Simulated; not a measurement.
Reactions of `OCC[SiH2]Cl`.

Calculated with an electronic-structure code (gas phase, PBE0-D4/def2-TZVP geometries, no zero-point term in ΔE). CCSD(T)/CBS adds triple-zeta CCSD(T) − MP2 to the extrapolated MP2 energy (def2 sets, frozen cores). This one scheme is used for every species, atoms too. Open shells (•) are unrestricted, without spin–orbit coupling. Spin–orbit coupling would lower the free atoms: a little for C, Cl, O, Si. One conformer a species, not always the lowest.

(1) Order these by ΔE at CCSD(T)/CBS, lowest first. (Estimate.)
A. `OCC[SiH2]Cl` → `CO[SiH](C)Cl`
B. `OCC[SiH2]Cl` + H₂ → `C[SiH2]Cl` + CH₃OH
C. `OCC[SiH2]Cl` + H–F → `FCC[SiH2]Cl` + H₂O
D. `OCC[SiH2]Cl` → 2 C• + Cl• + 7 H• + O• + Si•
E. `OCC[SiH2]Cl` → `[CH2]O`• + `[CH2][SiH2]Cl`•
F. `OCC[SiH2]Cl` → `[CH2]` (triplet) + `OC[SiH2]Cl`
G. `OCC[SiH2]Cl` → `OC[SiH2]CCl`
H. `OCC[SiH2]Cl` + H₂S → `OCC[SiH2]S` + HCl

Largest T1 diagnostic: 0.016, for `[CH2]O`•.

Results:

(1) A (-147.2 kJ/mol), B (-56.4 kJ/mol), C (-4.4 kJ/mol), H (+35.5 kJ/mol), G (+154.8 kJ/mol), E (+375.9 kJ/mol), F (+458.2 kJ/mol), D (+4339.2 kJ/mol).

Wall times of runs on species here (2 to 13 atoms): PBE0-D4/def2-TZVP relaxation (16 runs), 0.15 to 62 s each; PBE0-D4/def2-TZVP vibrational analysis (14 runs), 0.15 s to 3.6 min each. They ran on 2 to 4 threads of various AMD EPYC and Arm Neoverse processors (where recorded). Some hosts were shared with other jobs. The program was a development build.
